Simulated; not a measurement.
Reactions of CH4BNO, SMILES `BN=CO`.

Program: an electronic-structure code. Geometries: PBE0-D4/def2-TZVP. ΔE: electronic, gas phase. CCSD(T)/CBS adds triple-zeta CCSD(T) − MP2 to the extrapolated MP2 energy (def2 sets, frozen cores). This one scheme is used for every species. Functionals use def2-TZVPP. B3LYP here is the variant with VWN-RPA as its local correlation; programs differ in this. Elements past krypton have def2 core potentials. For Ge, I outer-core shells are correlated without core-valence functions, which leaves a few kJ/mol of doubt a bond. Scalar relativity is left out up to krypton. One conformer a species, not always the lowest. Close contacts that the SMILES don't draw, and that count in the energies: O···B 1.68 Å in `BC(N)=O`.

```json
{"reaction": "`BN=CO` → `OB1CN1`", "B3LYP-D4 (kJ/mol)": "-41", "LDA (SPW92) (kJ/mol)": "-60"}
{"reaction": "`BN=CO` → `N=CBO`", "B3LYP-D4 (kJ/mol)": "-43", "LDA (SPW92) (kJ/mol)": "-25"}
{"reaction": "`BN=CO` + H–F → `BN=CF` + H₂O", "B3LYP-D4 (kJ/mol)": "22", "LDA (SPW92) (kJ/mol)": "29"}
{"reaction": "`BN=CO` → `B1NCO1`", "B3LYP-D4 (kJ/mol)": "-61", "LDA (SPW92) (kJ/mol)": "-82"}
{"reaction": "`BN=CO` → `NB1CO1`", "B3LYP-D4 (kJ/mol)": "-78", "LDA (SPW92) (kJ/mol)": "-90"}
{"reaction": "`BN=CO` + `C=C(F)CCl` → `O/C=N/BF` + `C=CCCl`", "B3LYP-D4 (kJ/mol)": "-192", "LDA (SPW92) (kJ/mol)": "-176"}
{"reaction": "`BN=CO` + `OB1CO1` → `BOB1CO1` + `N=CO`", "B3LYP-D4 (kJ/mol)": "-3", "LDA (SPW92) (kJ/mol)": "20"}
{"reaction": "`BN=CO` + `[NH2][GeH3]` → `B[NH][GeH3]` + `N=CO`", "B3LYP-D4 (kJ/mol)": "-34", "LDA (SPW92) (kJ/mol)": "-26"}
{"reaction": "`BN=CO` → `BC(N)=O`", "B3LYP-D4 (kJ/mol)": "54", "LDA (SPW92) (kJ/mol)": "38"}
{"reaction": "`BN=CO` + HI → `BI` + `N=CO`", "B3LYP-D4 (kJ/mol)": "47", "LDA (SPW92) (kJ/mol)": "62"}
```

**Question.** Give the CCSD(T)/CBS values in the same order. (Estimate.)

**Answer.** The calculation gave: -60, -63, 25, -85, -95, -201, -14, -44, 47, 28 kJ/mol.

Largest T1 diagnostic: 0.016, for `BC(N)=O`.

Wall-clock times of runs on species here (2 to 9 atoms): PBE0-D4/def2-TZVPP single point (19 runs), 0.15 to 12 s each; B3LYP-D4/def2-TZVPP single point (19 runs), 0.25 to 15 s each; PBE0-D4/def2-TZVP relaxation (19 runs), 0.76 s to 3.1 min each; CCSD(T)/def2-TZVPP single point (19 runs), 0.25 s to 4.1 min each; PBE0-D4/def2-TZVP vibrational analysis (19 runs), 0.8 s to 6.2 min each. They ran on 2 to 4 threads of various AMD EPYC, Arm Neoverse and Intel Xeon processors (where recorded). Some hosts were shared, so the times are rough. The program was a development build.
